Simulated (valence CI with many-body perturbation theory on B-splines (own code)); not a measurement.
Ladder of approximations for Ds XLV

Calculated by valence CI with perturbative core correlation (CI+MBPT): six valence electrons over a frozen Dirac-Fock core [Kr] 4d10 4f14, radial functions for each j: 9 s, 9 p, 8 d, 6 f, 3 g, 1 h, with the one-electron correlation potential Σ1, the two-electron term Σ2, the three-electron term Σ3, Breit, model QED; selected CI, second order for the rest, scaled by the run's own slope (own B-spline code, finite nucleus).

No measured spectrum was set against this ion. As an estimate, large intervals hold to a few tenths of a per cent, small ones and those within an open d or f shell to about a per cent. The list stops below the first excitations out of the core. The start configuration was taken from a lighter ion of the sequence.

Each rung adds one term. CI alone is the Dirac-Coulomb CI over the frozen core; QED comes last and gives the full result, which names the levels. Energies are above (5s^2 5p1/2^2 5p3/2^2) J=2 on the same rung, in eV.

Levels are named by their leading jj configuration (3d3/2^4 stands for four electrons in 3d with j = 3/2), which in mixed levels can hold well under half, so a name can repeat and another be missing.

| Level | CI alone | + Σ1 | + Σ2 | + Σ3 | + Breit | Full |
| --- | --- | --- | --- | --- | --- | --- |
| (5s^2 5p1/2^2 5p3/2^2) J=0 | 7.81 | 7.81 | 7.58 | 7.55 | 7.58 | 7.58 |
| (5s^2 5p1/2^2 5p3/2 5d3/2) J=2 | 161.79 | 161.96 | 162.03 | 162.06 | 161.85 | 161.37 |
| (5s^2 5p1/2^2 5p3/2 5d3/2) J=0 | 164.08 | 164.25 | 164.23 | 164.27 | 164.10 | 163.62 |
| (5s^2 5p1/2^2 5p3/2 5d3/2) J=1 | 165.19 | 165.37 | 165.24 | 165.27 | 165.06 | 164.58 |
| (5s^2 5p1/2^2 5p3/2 5d3/2) J=3 | 165.34 | 165.52 | 165.55 | 165.56 | 165.32 | 164.84 |
| (5s^2 5p1/2^2 5p3/2 5d5/2) J=4 | 202.40 | 202.78 | 202.93 | 202.97 | 202.21 | 201.81 |
| (5s^2 5p1/2^2 5p3/2 5d5/2) J=2 | 206.74 | 207.12 | 206.84 | 206.89 | 206.13 | 205.72 |
| (5s^2 5p1/2^2 5p3/2 5d5/2) J=3 | 216.03 | 216.41 | 215.30 | 215.34 | 214.58 | 214.17 |
| (5s^2 5p1/2^2 5p3/2 5d5/2) J=1 | 218.90 | 219.28 | 218.44 | 218.43 | 217.71 | 217.31 |
| (5s^2 5p1/2 5p3/2^3) J=1 | 232.61 | 233.71 | 234.77 | 234.82 | 232.32 | 232.33 |
| (5s^2 5p1/2 5p3/2^3) J=2 | 236.17 | 237.27 | 238.22 | 238.25 | 235.74 | 235.75 |
| (5s^2 5p1/2^2 5d3/2^2) J=2 | 326.36 | 326.70 | 326.75 | 326.80 | 326.38 | 325.40 |
| (5s^2 5p1/2^2 5d3/2^2) J=0 | 334.07 | 334.42 | 334.21 | 334.22 | 333.85 | 332.88 |
| (5s 5p1/2^2 5p3/2^3) J=2 | 343.89 | 344.90 | 345.62 | 345.70 | 344.56 | 343.03 |

Problem. How does the ionisation energy move along the ladder, and which term matters most?

Solution. CI alone 1797.8, + Σ1 1800.1, + Σ2 1801.6, + Σ3 1801.2, + Breit 1799.6, + QED 1799.3 eV. The largest step is Σ1, 2.3 eV.

Timing: the run behind this took 7.2 min of wall time on one thread of Intel Xeon at 2.3 GHz. The host was shared with other jobs.
